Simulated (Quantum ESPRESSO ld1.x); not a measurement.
Values are calculated unless marked as measured or tabulated.
Species: Po LXXIV. Configuration: [Ne] 3s1.

Code: ld1.x of Quantum ESPRESSO 7.5. Model: Dirac Kohn-Sham, BLYP, spin-unpolarised, spherical densities, point nucleus.

Energy parts (eV):
total: -410709
kinetic: 505143
electron-nucleus: -939512
Hartree: 28278
exchange-correlation: -4617

Orbitals (lengths in bohr, moments of r in powers of bohr; r(max) is where P^2 peaks; r(90%) holds 90 % of the orbital's charge):
[
 {"orbital": "1s1/2", "occ.": "2", "eigenvalue (eV)": "-100146", "r(90%)": "0.0285", "<r>": "0.01551", "r(max)": "0.0094", "small-component weight": "1.04e-01"},
 {"orbital": "2s1/2", "occ.": "2", "eigenvalue (eV)": "-23406.4", "r(90%)": "0.1000", "<r>": "0.06373", "r(max)": "0.055", "small-component weight": "2.46e-02"},
 {"orbital": "2p1/2", "occ.": "2", "eigenvalue (eV)": "-22858.6", "r(90%)": "0.0871", "<r>": "0.05208", "r(max)": "0.041", "small-component weight": "2.46e-02"},
 {"orbital": "2p3/2", "occ.": "4", "eigenvalue (eV)": "-20319.5", "r(90%)": "0.0985", "<r>": "0.06089", "r(max)": "0.048", "small-component weight": "2.16e-02"},
 {"orbital": "3s1/2", "occ.": "1", "eigenvalue (eV)": "-9663.05", "r(90%)": "0.225", "<r>": "0.1541", "r(max)": "0.148", "small-component weight": "9.89e-03"}
]

The highest occupied level is 3s1/2 at -9663.1 eV. For comparison, the ionisation energy in NIST's Atomic Spectra Database is 9710 eV (theoretical). In exact Kohn-Sham theory the highest level is minus the ionisation energy; the functional's error, spin-orbit coupling or QED terms that a run lacks, the filling of open shells and the uncertainty of a tabulated value can all part the two.

Beside tabulated values, note that spin-unpolarised runs miss the spin-polarisation part of the exchange energy of open shells.

Timing: the run behind this took 0.87 s on one thread (processor not recorded).
